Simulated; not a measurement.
The numbers below are computed, except where a source is named.
Coherent X-ray form factor from a spherical all-electron density. Code: a radial shooting solver on a logarithmic mesh with Libxc functionals. Model: scalar-relativistic Kohn-Sham, PBEsol, spin-polarised, spherical densities, finite nucleus; Fermi nuclear charge, rms radius of each element as measured or else 0.836 A^(1/3) + 0.57 fm.

sin(theta)/lambda (1/angstrom)  f0 (electrons)
0.05                                    83.551
0.1                                     82.243
0.15                                    80.182
0.2                                     77.524
0.25                                    74.449
0.3                                     71.136
0.4                                     64.392
0.5                                     58.121
0.6                                     52.633
0.8                                     43.881
1                                       37.320
1.25                                    31.039
1.5                                     26.041
2                                       18.851

The species is in the configuration that NIST lists as its ground one. Which atom or ion scatters so?

Answer. The curium ion Cm12+, [Hg] 5f2 6p2. Extrapolating in s^2 from the first two rows gives f0(0) = 84.0, near the electron count 84; among species with that count, the fall with angle is slower the higher Z, and the table is that of Z = 96; from so few rows the species is fixed only to a neighbour or two.

Time and hardware: the calculation behind this took 0.32 s on one thread (processor not recorded).
